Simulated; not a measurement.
Born–Oppenheimer molecular dynamics of CH₇BClNO (12 atoms, charge 0, multiplicity 1). It starts at the highest image of a converged band, a first-order saddle point between two minima.

The calculation used an electronic-structure code, RKS r2SCAN/def2-SVP.

```json
{"ensemble": "NVE (velocity Verlet)", "time step": "0.5 fs", "steps asked": "200", "starting velocities drawn for": "300 K", "seed": "5376"}
```

First frame:

```xyz
12
Properties=species:S:1:pos:R:3
B 0.013 -0.037 0.199
N -0.056 0.167 1.721
H -0.935 -0.071 2.178
H 0.744 -0.218 2.227
O 1.238 -0.490 -0.173
H 1.345 -0.537 -1.131
C -1.316 -0.098 -0.624
H -1.748 -1.115 -0.567
H -2.064 0.617 -0.252
H -1.149 0.128 -1.689
Cl 0.254 2.569 0.411
H 0.062 1.321 1.566
```

How far do the bonds stretch over the last three quarters of this one trajectory? (Pairs bonded in most of those frames.)


```csv
bond,mean (Å),spread (Å),shortest,longest
B1–N2,1.679,0.058,1.59,1.78
B1–O5,1.417,0.041,1.36,1.48
B1–C7,1.608,0.030,1.55,1.66
B1–Cl11,1.966,0.168,1.75,2.39
N2–H3,1.026,0.022,0.99,1.06
N2–H4,1.026,0.019,0.98,1.07
N2–H12,1.027,0.022,0.99,1.09
O5–H6,0.964,0.003,0.96,0.97
C7–H8,1.109,0.018,1.08,1.14
C7–H9,1.105,0.008,1.09,1.12
C7–H10,1.106,0.026,1.06,1.15
```

Pairs bonded in part of these frames only: B1–Cl11 95 %.

Mean temperature of the second half: 407 K. The conserved energy stayed within 0.16 meV per atom of its start (net change 0.12 meV per atom), so the integration is sound. The kinetic energy rose, since the run started high on the potential surface and went downhill. A run of 0.1 ps of so small a system gives no equilibrium averages. The orbitals stay closed-shell, which can raise the energy where a bond breaks towards radicals; this wasn't checked here.

Time of the run: 5.9 min on 4 threads of Arm Neoverse V2, with other jobs on the host, peak memory 0.17 GiB.
